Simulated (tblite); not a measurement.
Calculated harmonic vibrations of the isolated species, GFN2-xTB (tblite), most abundant isotopes, no scaling. The method is semi-empirical: single wavenumbers can be off by several per cent or more. Modes of hydrogen on silicon can be 10 to 20 % off. One conformer each. Open shells enter through the occupations alone, without spin polarisation, and single modes of such species can be off by tens of per cent. Thermal functions are those of the rigid rotor and harmonic oscillator, without mixing of conformers.

Task: Order these by their heat capacity Cp at 500 K, highest first (J/(mol K)).
A. `C#C[C@@H](CC)[N]C` [radical]
B. `C=C(C)[C@@]1([SiH3])C[C@H]1C(C)=O`
C. `C[Si@@H]1CCCN1C1CC1`
D. `CSC1=CC(=O)[C@]1(C)O[SiH3]`
E. `N#C[SiH]CCl` [radical]
F. `[C@@H]1(C(C(F)(F)F)(F)F)OC(OC1)=O`
G. `CN([C@@]1([SiH2][C@@H]1C)C=C)C`

Result: B (307.1), G (294.5), C (282.6), D (277.9), F (251.1), A (204.8), E (122.6).

```csv
SMILES,atoms,mass (u),symmetry number,modes under 300 cm⁻¹,ZPE (kJ/mol),S translation (J/(mol K)),S rotation,S vibration,S spin,S,Cp
C=C(C)[C@@]1([SiH3])C[C@H]1C(C)=O,24,154.08,1,10,498.9,182.4,132.5,295.2,0.0,610.1,307.1
C=C[C@@]1(N(C)C)[SiH2][C@@H]1C,24,141.10,1,10,524.2,181.3,129.7,251.8,0.0,562.9,294.5
C[Si@@H]1CCCN1C1CC1,24,141.10,1,8,539.8,181.3,129.9,237.2,0.0,548.5,282.6
CSC1=CC(=O)[C@]1(C)O[SiH3],20,174.02,1,12,370.4,183.9,134.2,275.3,0.0,593.5,277.9
O=C1OC[C@H](C(F)(F)C(F)(F)F)O1,16,206.00,1,9,227.7,186.0,135.9,249.7,0.0,571.6,251.1
C#C[C@@H](CC)[N]C,17,96.08,1,7,368.8,176.5,122.1,177.6,5.8,481.9,204.8
N#C[SiH]CCl,8,103.97,1,4,113.1,177.5,119.8,113.9,5.8,417.0,122.6
```

Entropies and Cp are for 500 K and 1 bar.

Timing: 6 of the runs behind this (GFN2-xTB harmonic vibrations; inputs of 8 to 24 atoms) took 0.53 to 1.3 s of wall time each (median 1.1 s), on one thread of various Arm Neoverse and Intel Xeon processors. The hosts were shared with other jobs.
